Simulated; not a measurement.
`O[SiH2][BH][GeH3]` + `OC(O)F` → `OC(F)[O][GeH3]` + `B[SiH2]O`  (cleavage of the Ge–B bond)

Gas-phase electronic energies from the program, PBE0-D4/def2-TZVP geometries. CBS: MP2 limit from def2 TZ/QZ plus the TZ coupled-cluster correction, frozen cores. For Ge outer-core shells are correlated without core-valence functions, which leaves a few kJ/mol of doubt a bond. Scalar relativity is left out up to krypton. Each species was taken in one conformer, which may not be the lowest.

```
            species  CCSD(T)/CBS(def2) energy (Eh)
`O[SiH2][BH][GeH3]`                    -2469.36569
           `OC(O)F`                     -289.99766
   `OC(F)[O][GeH3]`                    -2367.32209
         `B[SiH2]O`                     -392.05150
```

Problem. Work out ΔE.

Solution. ΔE = (-2367.32209) + (-392.05150) − (-2469.36569) − (-289.99766) = -0.01024 Eh = -0.28 eV.

Largest T1 diagnostic among the species: 0.013.

In def2-TZVPP, CCSD(T) changes the Hartree–Fock value by +0.20 eV (the triples alone add +0.01 eV) and MP2 changes it by +0.15 eV.

Wall-clock times of runs on species here (7 to 11 atoms): PBE0-D4/def2-TZVPP single point (4 runs), 2 to 3.1 s each; CCSD(T)/def2-TZVPP single point (4 runs), 22 s to 4.3 min each. They ran on 2 to 4 threads of various AMD EPYC and Arm Neoverse processors. The hosts were shared, and the program was a development build.
